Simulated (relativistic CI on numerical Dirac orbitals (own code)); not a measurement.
One change at a time: Fr X

Base calculation: Dirac-Coulomb-Breit CI, KLI orbitals optimised for each configuration, model QED (radiative potential, 1s self-energy scaled to tabulated hydrogen-like ionisation energies), unscaled Slater integrals.

Configurations in the expansion (outside the closed core [Kr] 4d10 4f14 5s2): 5p6.5d10, 5p6.5d9.6s, 5p6.5d9.5f, 5p6.5d9.6p, 5p6.5d9.5g, 5p6.5d9.6d, 5p5.5d10.5f, 5p6.5d9.7s, 5p6.5d9.7p, 5p6.5d9.6f. Double excitations out of closed p, d and f shells are left out; levels of such configurations are missing from the list, as are those of other unlisted configurations, and high levels can miss mixing partners.

The lowest level and the first level of each name with at least 55 % of one term (blank where a level has no safe partner in the second run):

```csv
Level,Base (cm⁻¹),Shift (cm⁻¹)
5p6.5d10 1S_0,0,0
5p6.5d9.6s 3D_3,334258,+6073
5p6.5d9.6s 3D_1,376037,+6073
5p6.5d9.6p 3P°_2,471631,+8187
5p6.5d9.6p 3F°_2,513872,+8181
5p6.5d9.6p 3F°_4,537802,+8180
5p6.5d9.6p 1D°_2,543303,+8187
5p6.5d9.6p 1P°_1,544140,+8168
5p6.5d9.6p 3D°_3,548428,+8191
5p6.5d9.6p 3P°_0,572680,+8095
5p6.5d9.6p 3D°_2,588848,+8182
5p6.5d9.5f 3P°_0,605139,+4349
5p6.5d9.5f 3P°_1,609895,+4286
5p6.5d9.5f 3P°_2,618682,+4261
5p6.5d9.5f 3H°_6,622818,+4247
5p6.5d9.5f 3H°_5,624878,+4247
5p6.5d9.5f 3F°_4,635222,+4258
5p6.5d9.5f 3G°_5,641193,+4248
5p6.5d9.5f 3D°_1,649460,+4263
5p6.5d9.5f 3H°_4,665452,+4248
5p6.5d9.5f 3F°_2,672754,+4257
5p6.5d9.6d 3S_1,727287,+9867
```

At this charge transitions that keep the count of f electrons are usually good to a few per cent. Levels and lines within the n = 5 or 6 shells can be off by up to 10 % or somewhat more, and those that change n by about 2 %, since core polarisation is missing. Levels that differ in their count of f electrons can be misplaced by several ten thousand cm⁻¹, since the correlation energy of f electrons is missing or only estimated; rates across such gaps can be off by orders of magnitude.

Problem. One thing was changed in a second run, which moved the levels as shown. Which?
A. QED terms removed
B. P86 correlation estimate
C. Breit term removed
D. configuration mixing switched off

Solution. B. P86 correlation estimate. A correlation estimate moves all levels of a configuration together before mixing; mixed levels move by a weighted share.

LS names give the leading component of a level, which can be under half, so a name can repeat, a term be missing and a line seem to break the LS rules.

Two timed runs behind this took 1.3 s of wall time each, on one thread of Arm Neoverse V1. The hosts were shared, so the times are rough.
